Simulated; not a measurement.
Results of a calculation; reference values are marked as such.
Species: Sg IV. Configuration: [Rn] 5f14 6d3.

Level of theory: Dirac Kohn-Sham, PBE, spin-unpolarised, spherical densities, finite nucleus; open shells fill j = l - 1/2 first; Fermi nuclear charge, rms radius 5.97 fm (estimated from 0.836 A^(1/3) + 0.57 fm) (a radial shooting solver on a logarithmic mesh with Libxc functionals).

Energy parts (hartree):
total: -40743.8173
kinetic: 54954.9136
electron-nucleus: -109774.9758
Hartree: 14704.3248
exchange-correlation: -628.0798

Orbitals (lengths in bohr, moments of r in powers of bohr; <r^-3> diverges for s and p1/2):
orbital  occ.  eigenvalue (hartree)  <r^-3>      <r^2>
1s1/2       2             -6068.907       -  0.0001705
2s1/2       2             -1201.647       -   0.002446
2p1/2       2             -1167.440       -   0.001613
2p3/2       4             -874.5211   59900   0.002764
3s1/2       2             -317.3417       -    0.01601
3p1/2       2             -300.9726       -    0.01410
3p3/2       4             -231.0522   15850    0.02008
3d3/2       4             -205.3918    2859    0.01479
3d5/2       6             -192.6452    1995    0.01633
4s1/2       2             -88.22600       -    0.07237
4p1/2       2             -80.39248       -    0.07072
4p3/2       4             -60.92423    4517    0.09543
4d3/2       4             -48.65965   788.5    0.09162
4d5/2       6             -45.34106   531.9    0.09888
4f5/2       6             -29.19491   141.7    0.08676
4f7/2       8             -28.24268   129.7    0.09001
5s1/2       2             -22.12124       -     0.2874
5p1/2       2             -18.74705       -     0.3018
5p3/2       4             -13.44215    1222     0.4067
5d3/2       4              -8.51743   187.7     0.4750
5d5/2       6              -7.74645   123.8     0.5155
6s1/2       2              -4.29650       -      1.310
6p1/2       2              -3.20204       -      1.561
6p3/2       4              -2.27338   198.3      2.288
5f5/2       6              -2.14618   21.18     0.8585
5f7/2       8              -2.01001   18.87     0.9085
6d3/2       3              -1.09355   17.17      4.268
7s1/2       0              -1.08349       -      7.370
6d5/2       0              -1.02528   10.80      4.747
7p1/2       0              -0.83723       -      9.789
7p3/2       0              -0.70193   31.45      13.25

The highest occupied level is 6d3/2 at -29.757 eV. For comparison, the ionisation energy in NIST's Atomic Spectra Database is 35.5 eV (semi-empirical). In exact Kohn-Sham theory the highest level is minus the ionisation energy, but local and semilocal functionals leave it too shallow, through self-interaction and a potential that decays too fast; potentials with the right tail come closer. The density falls to 0.001 e/bohr^3 at r = 3.61 bohr. Summed over all electrons, <r^2> = 51.10 bohr^2, which gives a Langevin (diamagnetic) susceptibility term of -40.5 x 10^-6 cm^3/mol.

Beside tabulated values, note that spin-unpolarised runs miss the spin-polarisation part of the exchange energy of open shells.

Timing: the calculation behind this took 0.29 s of wall time on one thread (processor not recorded).
